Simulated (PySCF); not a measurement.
Atom-mapped SMILES (the numbers label the heavy atoms): `[CH3:1][CH2:2][O:3][c:4]1[cH:5][cH:6][cH:7][cH:8][cH:9]1`; H(Xn) means a hydrogen on atom n.

Geometry: PBE0-D3(BJ)/def2-SVP; GIAO shifts from PySCF, gas phase, non-relativistic, averaged over equivalent atoms.

At PBE0/pcSseg-1 (203 basis functions, 47 s wall time on 1 thread of an x86-64 server CPU, shared host):
```tsv
atoms	δ (ppm)
C4	164.0
C6/C8	135.0
C7	124.8
C5/C9	117.5
C2	62.6
C1	16.8
O3	131.2
H(C6)/H(C8)	7.38
H(C7)	6.99
H(C5)/H(C9)	6.85
H(C2)	3.62
H(C1)	1.47
```

δ = σ(ref) − σ, references computed at the same level: $^{13}$C (184.41 ppm) and $^{1}$H (31.27 ppm) vs TMS; H2O for $^{17}$O (334.56 ppm).

**Question.** Predict the values at B3LYP/pcSseg-1 on the same geometry.

**Answer.** 
```json
{"atoms": "C4", "δ at B3LYP/pcSseg-1": "165.7", "change": "+1.7"}
{"atoms": "C6/C8", "δ at B3LYP/pcSseg-1": "135.4", "change": "+0.4"}
{"atoms": "C7", "δ at B3LYP/pcSseg-1": "125.3", "change": "+0.5"}
{"atoms": "C5/C9", "δ at B3LYP/pcSseg-1": "117.9", "change": "+0.4"}
{"atoms": "C2", "δ at B3LYP/pcSseg-1": "64.1", "change": "+1.5"}
{"atoms": "C1", "δ at B3LYP/pcSseg-1": "17.4", "change": "+0.6"}
{"atoms": "O3", "δ at B3LYP/pcSseg-1": "137.5", "change": "+6.3"}
{"atoms": "H(C6)/H(C8)", "δ at B3LYP/pcSseg-1": "7.24", "change": "-0.14"}
{"atoms": "H(C7)", "δ at B3LYP/pcSseg-1": "6.86", "change": "-0.13"}
{"atoms": "H(C5)/H(C9)", "δ at B3LYP/pcSseg-1": "6.73", "change": "-0.12"}
{"atoms": "H(C2)", "δ at B3LYP/pcSseg-1": "3.64", "change": "+0.02"}
{"atoms": "H(C1)", "δ at B3LYP/pcSseg-1": "1.48", "change": "+0.01"}
```

Chemical shifts δ = σref − σ; $^{13}$C (σ = 179.24 ppm), $^{1}$H (σ = 31.38 ppm) vs TMS; $^{17}$O (σ = 334.04 ppm) against H2O, all at this level.

The largest change is at O3 (ether oxygen). Cost: 203 basis functions, 36 s wall time on 1 thread of an x86-64 server CPU, shared host. The order of the carbon signals is the same at both levels.

The carbons averaged at δ 117.5 differ by 10 ppm in this conformer. Experimental scales use liquid or dissolved standards, which lie at an offset from isolated H2O (liquid H2O: subtract about 36 ppm).
